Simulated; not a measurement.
Problem. Bk3+, configuration [Rn] 5f7.5 6d0.5 (fractional occupations, a model configuration). Method: non-relativistic Kohn-Sham, MS2 meta-GGA, spin-polarised, spherical densities, point nucleus; open shells are filled with parallel spins first (spin-orbit coupling, left out, can overturn this in heavy ions); meta-GGA in the generalised Kohn-Sham scheme; relativity is left out, which matters for an element this heavy; computed with a radial shooting solver on a logarithmic mesh with Libxc functionals. Some entries of the table are withheld. Estimate them.

orbital,occ.,eigenvalue (hartree),<1/r> (bohr^-1)
1s up,1,-4124.109,96.46
1s down,1,-4124.108,96.46
2s up,1,-724.0755,22.93
2s down,1,-724.0719,22.93
2p up,3,-701.5796,22.97
2p down,3,-701.5773,22.97
3s up,1,-186.5579,9.073
3s down,1,-186.5201,9.074
3p up,3,-175.4512,9.035
3p down,3,-175.4160,9.036
3d up,5,-154.8549,8.992
3d down,5,-154.8263,8.993
4s up,1,-49.28651,4.159
4s down,1,-49.28025,4.159
4p up,3,-44.05150,4.082
4p down,3,-44.04091,4.082
4d up,5,-34.32242,3.937
4d down,5,-34.30228,3.937
4f up,7,-20.80115,3.718
4f down,7,-20.76278,3.719
5s up,1,-11.69986,1.956
5s down,1,-11.55766,1.962
5p up,3,-9.60301,1.869
5p down,3,-9.45076,1.875
5d up,5,-5.90924,1.676
5d down,5,-5.73795,1.682
6s up,1,-2.42838,0.8429
6s down,1,-2.34627,0.8214
6p up,3,-1.82657,0.7558
6p down,3,-1.75605,0.7387
5f up,7,(1),1.240
5f down,0.5,(2),1.229
6d up,0.5,(3),0.5622
6d down,0,(4),0.5508
7s up,0,-0.76045,(5)
7s down,0,-0.70552,(6)
7p up,0,-0.60704,0.3229

Solution. 
(1) 5f up eigenvalue (hartree): -1.60097
(2) 5f down eigenvalue (hartree): -1.41965
(3) 6d up eigenvalue (hartree): -0.94641
(4) 6d down eigenvalue (hartree): -0.88113
(5) 7s up <1/r> (bohr^-1): 0.3687
(6) 7s down <1/r> (bohr^-1): 0.3494

Run time: the run behind this took 0.33 s (wall time) on one thread (processor not recorded).
